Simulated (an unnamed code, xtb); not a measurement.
# Isomers of C6H9P in order of energy

7 gas-phase structures of C6H9P, from a drawn sample of its isomers (lower ones may exist). Each was relaxed with GFN2-xTB; where two conformers were screened, the lower at r2SCAN-D4/def2-SVP is listed:

A. `CC1=CP(C)C=C1`, a singlet
B. `P#CC1CCCC1`, a singlet
C. `CC1C=CPC=C1`, a singlet
D. `CP1C=CCC=C1`, a singlet
E. `C=CC1=CCPC1`, a singlet
F. `CC1=C(C)PC=C1`, a singlet
G. `C=CP1C=CCC1`, a singlet

Question: Which do you expect lowest at r2SCAN-D4/def2-SVP, and how would the others follow?

Answer: Calculated order at r2SCAN-D4/def2-SVP: A (0.000), F (0.082), E (0.355), D (0.379), B (0.476), C (0.545), G (0.702) eV. Less than 1 kcal/mol parts E and D, so the order within that pair means little.

Energies above the lowest of each column, in eV; the last columns are at B3LYP-D3(BJ)/def2-SVP geometries and were run for some of them only (a dash: not run or not comparable):

```csv
structure,GFN2-xTB,HF/STO-3G,r2SCAN-D4/def2-SVP,B3LYP-D3(BJ)/def2-SVP,CCSD(T)/def2-SVP + ΔMP2/def2-TZVPP
A,0.126,0.000,0.000,0.000,0.000
F,0.000,0.206,0.082,0.051,0.128
E,0.350,0.490,0.355,0.277,0.348
D,0.465,0.229,0.379,0.251,0.303
B,0.234,0.405,0.476,0.501,–
C,0.453,0.515,0.545,0.420,0.488
G,0.780,0.553,0.702,–,–
```

CCSD(T)/def2-SVP + ΔMP2/def2-TZVPP puts A lowest of those it was run on; GFN2-xTB picks F. CCSD(T)/def2-SVP + ΔMP2/def2-TZVPP orders those it was run on as A (0.000), F (0.128), D (0.303), E (0.348), C (0.488) eV. Flexible structures stand in one conformer each, not always the lowest. Frequencies (GFN2-xTB) were run for A, C, D, E, F alone. ΔMP2 is the change of the MP2 energy from the smaller to the larger basis.

Over these structures GFN2-xTB departs from r2SCAN-D4/def2-SVP by 0.103 eV on average once a common shift is removed. The r2SCAN-D4/def2-SVP energy: about 2.1 s on a shared host. (unnamed code, xtb 6.7.1.)

Hardware for the timed runs behind this: 4 threads of Arm Neoverse V1. The machines were shared with other jobs. The unnamed code was a development build.
